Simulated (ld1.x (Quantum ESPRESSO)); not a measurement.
**Configuration tests for Rn (Z = 86) (TM)**

radon, norm-conserving Troullier–Martins (Kleinman–Bylander form), made with ld1.x (Quantum ESPRESSO) 7.5 (PW91, scalar-relativistic). Core [Xe] 4f14 5d10, reference 6s2 6p6. Waves: 6p (bound): rc 1.80 bohr; 6d channel at 0.35 Ry: rc 1.70 bohr; 6s (bound): rc 1.55 bohr. Local part: the s channel. Core correction: Bessel-smoothed model core inside 1.45 bohr.

Energies are relative to the spin-unpolarised reference configuration 6s2 6p6; without spin polarisation the order of configurations can differ from experiment.

| valence configuration | charge | ΔE all-electron (eV) | error AE − PS (meV) |
| --- | --- | --- | --- |
| 6s2 6p5 | +1 | 11.806 | -6.8 |
| 6s2 6p4 | +2 | 32.255 | -27 |
| 6s2 6p3 | +3 | 62.042 | -79 |
| 6s2 6p2 | +4 | 101.728 | -196 |
| 6s2 6p5.5 | +0.5 | 4.873 | -2.5 |
| 6s1 6p6 | +1 | 26.806 | -32 |

Note: ghost state, extra bound levels that the all-electron valence spectrum of the same l lacks: d at -59.4 eV. A true bound ghost makes a file unfit for plane-wave use.

Timing: the calculation behind this took 1.5 s (wall time) on one thread (processor not recorded).
